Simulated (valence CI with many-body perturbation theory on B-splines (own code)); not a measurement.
Results of a calculation; reference values are marked as such.
**From CI to CI+MBPT in Rn³⁺**

Level of theory: valence CI with perturbative core correlation (CI+MBPT): five valence electrons over a frozen Dirac-Fock core [Xe] 4f14 5d10, radial functions for each j: 9 s, 9 p, 8 d, 6 f, 3 g, 1 h, with the one-electron correlation potential Σ1 (screened to all orders), the two-electron term Σ2, the three-electron term Σ3, Breit, model QED; selected single and double excitations, second order for the rest, scaled by the run's own slope (own B-spline code, finite nucleus).

No measured spectrum was set against this ion. As an estimate, levels hold to about 250 cm⁻¹ or 0.2 % of their energy and the worst to 1 %, as in measured heavy ions of charge 2 to 7; those with d or f electrons hold less well. Core correlation moves these levels by up to 12000 cm⁻¹, and in measured spectra 5 to 20 % of such shifts remained as error; rates that hang on mixing are uncertain with them. Among the levels kept, up to 850 cm⁻¹ of a level comes from second order outside the variational space, and about a tenth of that is noise between levels of different J, which matters for small intervals.

Each rung adds one term. CI alone is the Dirac-Coulomb CI over the frozen core; QED comes last and gives the full result, which names the levels. Energies are above (6s^2 6p1/2^2 6p3/2) J=3/2 on the same rung, in cm⁻¹. A blank means that the level has no clear partner on that rung.

Levels are named by their leading jj configuration (3d3/2^4 stands for four electrons in 3d with j = 3/2), which in mixed levels can hold well under half, so a name can repeat and another be missing. Letters in brackets count levels of one name in rising energy.

| Level | CI alone | Σ1 | Σ2 | Σ3 | Breit | QED | Full |
| --- | --- | --- | --- | --- | --- | --- | --- |
| (6s^2 6p1/2 6p3/2^2) J=3/2 | 28021 | +1817 | +590 | +279 | -367 | +27 | 30368 |
| (6s^2 6p1/2 6p3/2^2) J=5/2 | 34862 | +2000 | +277 | +312 | -385 | +26 | 37092 |
| (6s^2 6p1/2 6p3/2^2) J=1/2 | 45182 | +2193 | -25 | +25 | -383 | +25 | 47018 |
| (6s^2 6p3/2^3) J=3/2 | 73906 | +4093 | +853 | +234 | -780 | +49 | 78355 |
| (6s^2 6p1/2^2 6d3/2) J=3/2 | 113184 | +5639 | +43 | +276 | -132 | -59 | 118951 |
| (6s^2 6p1/2^2 6d5/2) J=5/2 [a] | 115019 | +5111 | +2196 | +266 | -183 | -261 | 122148 |
| (6s^2 6p1/2^2 7s) J=1/2 | 123291 | +6321 | -2808 | -121 | -33 | +134 | 126786 |
| (6s^2 6p1/2^2 6d5/2) J=5/2 [b] | 127055 | +5871 | +253 | +291 | -218 | -246 | 133005 |
| (6s 6p1/2^2 6p3/2^2) J=3/2 | 134330 | +6087 | +1759 | +345 | -348 | -319 | 141854 |
| (6s 6p1/2^2 6p3/2^2) J=1/2 | 135735 | +5691 | +2579 | +208 | -304 | -419 | 143490 |
| (6s^2 6p1/2 6p3/2 6d3/2) J=5/2 [a] | 143518 | +7629 | +417 | +558 | -526 | -14 | 151583 |
| (6s^2 6p1/2 6p3/2 6d3/2) J=1/2 [a] | 144506 | +7593 | +278 | +532 | -519 | -19 | 152370 |
| (6s^2 6p1/2 6p3/2 6d3/2) J=3/2 [a] |  |  |  | +496 | -507 | -91 | 152398 |
| (6s^2 6p1/2 6p3/2 6d5/2) J=3/2 [a] |  |  |  | +454 | -543 | -138 | 153776 |
| (6s^2 6p1/2 6p3/2 6d5/2) J=7/2 [a] | 146276 | +7874 | +301 | +541 | -569 | +1.6 | 154425 |
| (6s^2 6p1/2^2 7p1/2) J=1/2 | 152521 | +6594 | -2633 | -128 | +40 | +9.5 | 156404 |
| (6s^2 6p1/2 6p3/2 6d3/2) J=7/2 | 148723 | +7831 | +151 | +560 | -551 | -5.5 | 156709 |
| (5f5/2 6s^2 6p1/2^2) J=5/2 | 157271 | +3922 | -3805 | -189 | -363 | -70 | 156766 |
| (6s^2 6p1/2 6p3/2 6d5/2) J=5/2 [a] | 149879 | +7636 | +789 | +473 | -565 | -70 | 158143 |

The middle columns are the shifts that each term adds.

(1) How does the ionisation energy move along the ladder, and which term matters most?

Answers

(1) CI alone 37.521, + Σ1 38.570, + Σ2 38.190, + Σ3 38.175, + Breit 38.166, + QED 38.169 eV. The largest step is Σ1, 1.049 eV. NIST lists 36.9 ± 1.7 eV (theoretical).

The calculation behind this took 15 min (wall time) on one thread of Intel Xeon at 2.3 GHz. The host was shared with other jobs.
